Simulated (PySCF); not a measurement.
## Continuum solvent and chemical shifts

Cartesian coordinates in Å; atom numbers follow the order of the lines, from 1:
```xyz
21

C    -0.7849   -1.8098   -0.7231
C    -1.3138   -1.2026    0.3489
C    -2.7155   -1.4535    0.8249
Si   -0.3160    0.0766    1.2895
C     1.3765    0.1755    0.5782
C     2.4928    0.2776    0.0835
Si    4.1726    0.4359   -0.6384
S    -1.2710    1.9895    1.1660
C    -1.2424    2.2056   -0.6439
H    -1.3608   -2.5406   -1.3048
H     0.2379   -1.6080   -1.0569
H    -2.7182   -1.8761    1.8439
H    -3.2850   -0.5110    0.8791
H    -3.2525   -2.1509    0.1639
H    -0.2429   -0.2188    2.7486
H     4.4345   -0.7214   -1.5427
H     5.1841    0.4518    0.4571
H     4.2599    1.7048   -1.4177
H    -1.7389    1.3683   -1.1545
H    -0.2102    2.3007   -1.0095
H    -1.7875    3.1336   -0.8614
```

GIAO PBE0/pcSseg-1 in PySCF on one PBE0-D3(BJ)/def2-SVP conformer, non-relativistic, equivalent nuclei averaged. Solvents enter as an IEF-PCM continuum (chloroform with ε = 4.7, dimethylsulfoxide with ε = 46.8) around the gas-phase geometry. Shifts are referred to TMS, CS2 computed in the same medium.

Gas phase, δ in ppm: C2 146.6, C1 141.4, C5 118.3, C6 114.1, C3 23.3, C9 12.3, Si4 -30.5, Si7 -96.5, S8 -188.9, H11 6.18, H10 6.17, H15 5.03, H16/H17/H18 4.21, H12/H13/H14 1.95. Dipole moment 2.02 D.

**Question.** How does each δ change in the continuum?

**Answer.** 
```tsv
atoms	environment	Δδ, chloroform	Δδ, dimethylsulfoxide
C2	fully substituted alkene carbon	+1.2	+1.6
C1	terminal =CH2 carbon	+1.4	+2.2
C5	alkyne carbon	+0.3	+0.4
C6	alkyne carbon	+2.2	+3.2
C3	allylic methyl carbon	+0.3	+0.4
C9	methyl carbon bonded to S	+0.3	+0.5
Si4	silicon bonded to 2 C, S, H	-0.5	-0.8
Si7	silicon bonded to C, 3 H	+0.1	+0.1
S8	sulfur bonded to C, Si	-8.3	-11.7
H11	hydrogen on a terminal =CH2 carbon	+0.04	+0.05
H10	hydrogen on a terminal =CH2 carbon	+0.14	+0.21
H15	hydrogen on a silicon bonded to 2 C, S	+0.01	+0.01
H16/H17/H18	hydrogen on a silicon bonded to C	+0.01	+0.02
H12/H13/H14	hydrogen on an allylic methyl carbon	+0.05	+0.07
```

Changes are relative to the gas phase. The dipole moment becomes 2.51 D in chloroform, 2.75 D in dimethylsulfoxide.

**Question.** Which of the listed nuclei move most (in ppm), and what does the model miss?

**Answer.** S8 (sulfur bonded to C, Si, -11.7 ppm) in dimethylsulfoxide. A continuum only polarises the solute; specific hydrogen bonds, the anisotropy of aromatic solvents and changes of geometry or conformer are outside it.

Time and hardware: 3 timed runs behind this (PBE0/pcSseg-1 NMR shielding; inputs of 21 atoms) needed 87 to 99 s of wall time each, on one thread of Arm Neoverse N1. The hosts were shared with other jobs.
